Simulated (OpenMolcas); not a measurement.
# V3+ in a ligand field

V3+ with 2 ligands (hydrogen cyanide (N-bound)) in linear coordination (D∞h) at 1.83 Å. Ligand basis ANO-RCC-VDZP.

```yaml
Program: OpenMolcas 26.06
Method: CASSCF
Basis: ANO-RCC-VDZP [5s4p2d1f]
Scalar_Hamiltonian: DKH2, point nucleus
Active_space: 2 electrons in 5 orbitals (3d)
State_averaging: 2S+1 = 3 even, 10 roots; 2S+1 = 1 even, 15 roots
Spin-orbit_coupling: state interaction with AMFI integrals over the reference wave functions
```

The lowest spin-free states (labels by Λ), above the lowest:

| State | Degeneracy | E (cm-1) |
| --- | --- | --- |
| 3Φ | 2 | 0.0 |
| 3Σ | 1 | 1431 |
| 3Π | 2 | 3960 |
| 3Δ | 2 | 11526 |
| 1Σ | 1 | 12098 |
| 1Γ | 2 | 12974 |
| 1Π | 2 | 12987 |
| 3Σ | 1 | 14174 |
| 1Φ | 2 | 18948 |
| 1Δ | 2 | 20871 |
| 1Δ | 2 | 27435 |
| 3Π | 2 | 28584 |
| 1Π | 2 | 35138 |
| 1Σ | 1 | 36088 |
| 1Σ | 1 | 57140 |

The lowest levels with spin-orbit coupling:

| E (cm-1) | Degeneracy | 2S+1 | g |
| --- | --- | --- | --- |
| 0.0 | 2 | 3 | 0.00 0.00 2.00 |
| 303.7 | 2 | 3 | 0.00 0.00 6.00 |
| 604.7 | 2 | 3 | 0.00 0.00 10.00 |
| 1689 | 1 | 3 |  |
| 1720 | 2 | 3 | 0.00 0.00 3.99 |
| 4165 | 1 | 3 |  |
| 4199 | 1 | 3 |  |
| 4269 | 2 | 3 | 0.00 0.00 2.01 |
| 4362 | 2 | 3 | 0.00 0.00 6.00 |
| 11619 | 2 | 3 | 0.00 0.00 0.02 |
| 11836 | 2 | 3 | 0.00 0.00 4.00 |
| 12033 | 2 | 3 | 0.00 0.00 8.00 |
| 12408 | 1 | 1 |  |
| 13284 | 2 | 1 | 0.00 0.00 8.00 |
| 13284 | 2 | 1 | 0.00 0.00 2.04 |
| 14484 | 1 | 3 |  |
| 14513 | 2 | 3 | 0.00 0.00 3.95 |
| 19259 | 2 | 1 | 0.00 0.00 6.00 |
| 21172 | 2 | 1 | 0.00 0.00 4.00 |
| 27744 | 2 | 1 | 0.00 0.00 4.00 |

Powder χT (cm3 K/mol): 0.129 at 2 K, 0.147 at 10 K, 0.239 at 50 K, 0.363 at 100 K, 0.66 at 200 K, 0.939 at 300 K. The effective moment at 300 K is 2.828 √(χT) = 2.74 μB.

The lowest level has 2S+1 = 3, for which the spin-only value is χT = S(S+1) / 2 = 1.000 cm3 K/mol (g = 2). The computed 0.939 at 300 K differs by -0.061, through orbital momentum, spin-orbit coupling and any other state in reach.

Metal share of the active 3d orbitals (Löwdin): 79, 92, 92, 100, 100 %; Mulliken charge of the metal 2.25.

Without dynamic correlation the repulsion within the d shell is too large (B by tens of per cent), so at a given field states of lower spin stand too high. The least metal-like active orbital is 79 % on the metal (Löwdin) and no ligand orbital is active, so the numbers are rough. Ligand-to-metal charge-transfer states are missing. With no ligand orbital active B as a rule stays too high, so bands that hang on it stand too high and its fall with covalency is understated. No π* orbital is active, which lowers the field, and the bond length is a model value, so 10Dq can be off either way by tens of per cent, and charge-transfer states below the high d-d states are missing. The distance lies 4 % over the 1.76 Å that this model takes as the normal distance (a Shannon-type radius plus a fixed donor radius); by an R⁻⁵ law this alone changes a d-shell field by about -18 %. No measured value stands beside these numbers; the geometry was imposed, not optimised, and the real ion may take another.

With an even number of electrons the g values are those of a degenerate or nearly degenerate non-Kramers pair.

The OpenMolcas run behind this (7 atoms in its input) needed 9.7 s of wall time on one thread of Arm Neoverse V1. Command: `OMP_NUM_THREADS=1 MOLCAS_MEM=2457 MOLCAS_PROJECT=a pymolcas a.inp > a.log`. The host was shared with other jobs.
